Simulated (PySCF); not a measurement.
A GIAO shielding run with PySCF 2.14 (density fitting, non-relativistic, gas phase) on `ClC[SiH]1[SiH2]CC[SiH2]1`, C3H11ClSi3:

```
$ OMP_NUM_THREADS=1 python probes_run.py task.json out

{"job": {"kind": "nmr", "xc": "PBE0", "basis": "pcSseg-1"}, "charge": 0, "multiplicity": 1}
Cl     1.675694     1.450683    -2.033191
C      2.516080     0.953106    -0.538593
Si     1.251786     0.099347     0.632936
Si    -0.684562     1.372320     0.898442
C     -1.861117     0.259857    -0.128637
C     -1.594520    -1.237827     0.058745
Si     0.209984    -1.742054    -0.349632
H      3.327856     0.296747    -0.842367
H      2.948201     1.854273    -0.110458
H      2.078512    -0.164867     1.829291
H     -1.172628     1.421136     2.284866
H     -0.755247     2.744693     0.386302
H     -1.747039     0.505034    -1.187291
H     -2.902033     0.476353     0.120847
H     -1.810709    -1.508916     1.096064
H     -2.296955    -1.806863    -0.553790
H      0.357096    -1.895444    -1.802600
H      0.450842    -3.071261     0.227408
```

Hardware: 1 thread of an Arm Neoverse N1, shared host. The job also computes population analyses, field gradients, ring-centre shieldings.

Question: How large is the calculation?

Answer: 88 electrons, 202 basis functions and 1143 auxiliary functions.

Question: How long does it take, and how much memory does it need?

Answer: 67 s of wall time, with 13 SCF cycles and 4 response iterations; peak memory 0.9 GiB. Times on a shared host scatter by some tens of per cent.
